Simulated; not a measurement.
Frontier orbitals of `CC1=CC(C)=[O+][B-](Cl)(Cl)O1`.

Total charge 0; spin multiplicity 1. The geometry is a stationary point of PBE0-D4/def2-TZVP. Basis def2-TZVPP, the Gaussian-basis code of the program.

A caution on the coupled-cluster cation, which keeps the state that its UHF reference found: spin contamination of the cation.

| functional | HOMO (eV) | LUMO (eV) | gap (eV) |
| --- | --- | --- | --- |
| PBE | -6.34 | -3.40 | 2.94 |
| BLYP | -6.16 | -3.27 | 2.89 |
| r2SCAN | -6.66 | -3.29 | 3.37 |
| PBE0 | -7.68 | -2.57 | 5.11 |
| B3LYP | -7.40 | -2.77 | 4.63 |
| ωB97M-V | -9.93 | -0.47 | 9.46 |
| HF | -10.60 | 1.23 | 11.83 |

Task: What is the vertical ionisation energy at frozen-core CCSD(T)/CBS(def2)? (An estimate is asked.)

Result: The calculation gave: 9.99 eV (T1 of the cation 0.023).

From PBE to PBE0 the HOMO moves by −1.34 eV and the LUMO by +0.83 eV, and with ωB97M-V by −3.59 and +2.93 eV, so the gap grows from 2.93 to 9.45 eV with exact exchange. −ε(HOMO) differs from that ionisation energy by −3.65 eV with PBE and −0.06 eV with ωB97M-V.

B3LYP here is the variant with VWN-RPA as its local correlation; programs differ in this.

Wall times of runs on this molecule (17 atoms): PBE0-D4/def2-TZVPP single point, 12 s; wB97M-V/def2-TZVPP single point, 15 s; B97M-V/def2-TZVPP single point, 15 s; CCSD(T)/def2-TZVPP single point, 29 s; PBE0-D4/def2-TZVP relaxation, 31 s. They ran on one NVIDIA H100 GPU, with 5 threads of AMD EPYC 7R13. The hosts and some GPUs were shared, and the program was a development build.
